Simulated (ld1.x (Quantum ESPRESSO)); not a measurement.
Building the PAW potential for molybdenum (PBE, scalar-relativistic).

Input for ld1.x (Quantum ESPRESSO) 7.5:

```
&input
   title='Mo', zed=42., rel=1, dft='PBE', iswitch=3,
   config='[Kr] 4d5 5s1 5p0',
   nld=3, rlderiv=2.70, eminld=-5.0, emaxld=5.0, deld=0.02
 /
 &inputp
   pseudotype=3, lpaw=.true., tm=.true., lloc=-2, rcloc=2.35,
   nlcc=.true., new_core_ps=.true., rcore=1.80,
   which_augfun='PSQ', rmatch_augfun_nc=.true.,
   file_pseudopw='Mo.UPF', file_wfcaegen='ae.wfc', file_wfcncgen='nc.wfc', file_beta='beta', file_chi='chi', file_wfcusgen='us.wfc'
 /
6
5S  1  0   1.00   0.00  2.05  2.25  0.0
5S  1  0   0.00   0.70  2.05  2.25  0.0
4P  2  1   6.00   0.00  1.65  1.75  0.0
5P  3  1   0.00   0.00  1.65  1.75  0.0
4D  3  2   5.00   0.00  2.05  2.50  0.0
4D  3  2   0.00   2.95  2.05  2.50  0.0
 &test
   configts(1)='4p6 4d5 5s1 5p0'
 /
```

Command:

```bash
ld1.x < Mo.in > Mo.out
```

The program printed (shortened: banner, matrices, multipoles, cross overlaps and the repeated all-electron block are left out):

```
[... start of the log left out ...]

     Computing logarithmic derivative in   2.70094

       Warning: n=1, l=0 expected 0 nodes, found 1
       Setting wfc to zero for this iteration
       (This warning will only be printed once per wavefunction)

       Zero norm: self consistency problem; state:  3 (l=  0, j=0.0)

       Warning: n=2, l=1 expected 0 nodes, found 1
       Setting wfc to zero for this iteration
       (This warning will only be printed once per wavefunction)

       Zero norm: self consistency problem; state:  3 (l=  0, j=0.0)
       Zero norm: self consistency problem; state:  3 (l=  0, j=0.0)
       Zero norm: self consistency problem; state:  3 (l=  0, j=0.0)
       Zero norm: self consistency problem; state:  3 (l=  0, j=0.0)
       Zero norm: self consistency problem; state:  3 (l=  0, j=0.0)

       Warning: n=3, l=2 expected 0 nodes, found 1
       Setting wfc to zero for this iteration
       (This warning will only be printed once per wavefunction)

       Zero norm: self consistency problem; state:  2 (l=  2, j=0.0)
       Zero norm: self consistency problem; state:  3 (l=  0, j=0.0)
       Zero norm: self consistency problem; state:  2 (l=  2, j=0.0)
       Zero norm: self consistency problem; state:  3 (l=  0, j=0.0)
       Zero norm: self consistency problem; state:  2 (l=  2, j=0.0)
       Zero norm: self consistency problem; state:  3 (l=  0, j=0.0)

 %%%%%%%%%%%%%%%%%%%%%%%%%%%%%%%%%%%%%%%%%%%%%%%%%%%%%%%%%%%%%%%%%%%%%%%%%%%%%%
     Error in routine new_paw_hamiltonian (1):
     negative rho
 %%%%%%%%%%%%%%%%%%%%%%%%%%%%%%%%%%%%%%%%%%%%%%%%%%%%%%%%%%%%%%%%%%%%%%%%%%%%%%

     stopping ...
```

The run stopped because the pseudo-density turned negative during the self-consistent test, most likely because a state had been found with a wrong node count and its wave set to zero before.

The run took about 0.86 s on one core of a shared server CPU.
